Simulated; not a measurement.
Reaction (redistribution): `F[SiH2]OC[SiH3]` + `[CH3][AlH][CH]=O` → `[CH3][AlH][SiH2]F` + `O=COC[SiH3]`

Gas-phase electronic energies from the program, PBE0-D4/def2-TZVP geometries. CCSD(T)/CBS is the MP2 limit (def2-TZVPP, def2-QZVPP) plus CCSD(T) − MP2 in def2-TZVPP, frozen cores. DFT in def2-TZVPP. B3LYP here is the variant with VWN-RPA as its local correlation; programs differ in this. Each species was taken in one conformer, which may not be the lowest.

| level | ΔE (kJ/mol) | difference from CCSD(T)/CBS |
| --- | --- | --- |
| PBE-D4 | 20.5 | -36.4 |
| r2SCAN-D4 | 34.6 | -22.3 |
| PBE0-D4 | 28.3 | -28.6 |
| B3LYP-D4 | 48.5 | -8.4 |
| PBE | 20.4 | -36.5 |
| r2SCAN | 34.5 | -22.4 |
| PBE0 | 28.2 | -28.7 |
| B3LYP | 48.3 | -8.6 |
| HF/def2-TZVPP | 64.3 | 7.4 |
| MP2/def2-TZVPP | 59.4 | 2.5 |
| CCSD/def2-TZVPP | 57.2 | 0.3 |
| CCSD(T)/def2-TZVPP | 53.2 | -3.7 |
| HF/def2-QZVPP | 66.9 | 10.0 |
| SCS-MP2/def2-QZVPP | 66.4 | 9.5 |
| MP2/CBS(def2) | 63.1 | 6.2 |
| CCSD/CBS(def2) | 60.9 | 4.0 |
| CCSD(T)/CBS | 56.9 | 0 |

Largest T1 diagnostic among the species: 0.015.

From PBE to PBE0 (25 % exact exchange), in def2-TZVPP and without D4, ΔE moves by +7.8 kJ/mol. In def2-TZVPP, CCSD(T) changes the Hartree–Fock value by −11.1 kJ/mol (the triples alone add −4.0 kJ/mol) and MP2 changes it by −4.9 kJ/mol.

CCSD(T)/CBS has its own doubt, a few kJ/mol and more with outer-core shells, so smaller differences from it don't rank the levels.

Wall-clock times of runs on species here (9 to 12 atoms): PBE-D4/def2-TZVPP single point (4 runs), 1 to 3.2 s each on 2 to 4 threads; PBE0-D4/def2-TZVP vibrational analysis (2 runs), 2.2 to 2.4 min each on 2 threads. They ran on various AMD EPYC and Arm Neoverse processors. The hosts were shared, so the times are rough. The program was a development build.
